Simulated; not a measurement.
The numbers below are computed, except where a source is named.
All-electron atom: the holmium ion Ho4+ in [Xe] 4f7 6p2 (not the ground configuration). Level of theory: scalar-relativistic Kohn-Sham, PBE, spin-polarised, spherical densities, finite nucleus; open shells are filled with parallel spins first (spin-orbit coupling, left out, can overturn this in heavy ions); Fermi nuclear charge, rms radius 5.2022 fm (a radial shooting solver on a logarithmic mesh with Libxc functionals).

Radial electron density D(r) = 4 pi r^2 rho(r):

r (bohr),D(r) (e/bohr),spin D(r)
0.002872,24.47,0.0000596
0.003317,29.62,0.0000821
0.003862,35.88,0.000117
0.004496,42.95,0.000171
0.005192,50.28,0.000248
0.006044,58.46,0.000374
0.007037,66.74,0.000570
0.008126,74.23,0.000856
0.009461,81.16,0.00132
0.01093,86.22,0.00198
0.01272,89.41,0.00302
0.01481,90.06,0.00454
0.0171,88.44,0.00655
0.01991,85.12,0.00942
0.02318,81.58,0.0131
0.02677,79.78,0.0171
0.03116,81.36,0.0216
0.03628,87.60,0.0253
0.04189,97.28,0.0268
0.04877,108.9,0.0251
0.05632,117.6,0.0196
0.06557,120.3,0.0116
0.07633,114.8,0.00766
0.08816,104.5,0.0202
0.1026,94.23,0.0723
0.1195,91.19,0.197
0.138,96.53,0.424
0.1606,105.2,0.838
0.1855,107.1,1.47
0.216,95.84,2.48
0.2514,74.46,3.93
0.2904,55.62,5.68
0.338,47.27,7.74
0.3935,50.68,9.58
0.4545,55.87,10.6
0.5291,54.19,10.7
0.6159,43.95,9.71
0.7113,31.68,8.18
0.8281,21.74,6.32
0.9564,16.49,4.58
1.113,13.27,2.86
1.296,10.13,1.43
1.497,6.789,0.553
1.743,3.763,0.249
2.029,1.998,0.454
2.343,1.378,0.820
2.727,1.185,1.04
3.175,0.9257,0.899
3.667,0.5640,0.560
4.269,0.2440,0.244
4.93,0.08011,0.0801
5.739,0.01671,0.0167
6.682,0.002193,0.00219
7.717,0.0001986,0.000199

D(r) has 4 maxima, at r = 0.0142, 0.0640, 0.177, 0.477 bohr, and minima at 0.0272, 0.117, 0.343 bohr, inside which lie 1.92, 11.15, 29.38 electrons.

Cost: the run behind this took 0.36 s (wall time) on one thread (processor not recorded).
